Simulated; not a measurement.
The numbers below are computed, except where a source is named.
The manganese ion Mn18+, 7 electrons, occupied as [He] 2s2 2p3.

Code: a radial shooting solver on a logarithmic mesh with Libxc functionals. Model: non-relativistic Kohn-Sham, r2SCAN, spin-polarised, spherical densities, point nucleus; open shells are filled with parallel spins first; meta-GGA in the generalised Kohn-Sham scheme.

Energy parts (hartree):
total: -911.97904
kinetic: 911.76033
electron-nucleus: -1922.28471
Hartree: 128.49965
exchange-correlation: -29.95431

Orbitals (lengths in bohr, moments of r in powers of bohr):
| orbital | occ. | eigenvalue (hartree) | <r^4> |
|---|---|---|---|
| 1s up | 1 | -267.2805 | 0.00006516 |
| 1s down | 1 | -266.5392 | 0.00006411 |
| 2s up | 1 | -54.11062 | 0.01124 |
| 2s down | 1 | -52.87452 | 0.01177 |
| 2p up | 3 | -51.19467 | 0.007651 |
| 2p down | 0 | -49.62260 | 0.008195 |

The highest occupied level is 2p up at -1393.1 eV. Spin moment in Bohr magnetons: 3. The spin density at the nucleus is -2.14 e/bohr^3 (1s -21.63, 2s 19.49), a Fermi contact field of -112 T. Summed over all electrons, <r^2> = 0.3652 bohr^2, which gives a Langevin (diamagnetic) susceptibility term of -0.289 x 10^-6 cm^3/mol. Virial ratio -V/T = 2.00024. The electron density at the nucleus is 1.059e+04 e/bohr^3. The density falls to 0.001 e/bohr^3 at r = 0.85 bohr.

Run time: the run behind this needed 0.13 s of wall time on one thread (processor not recorded).
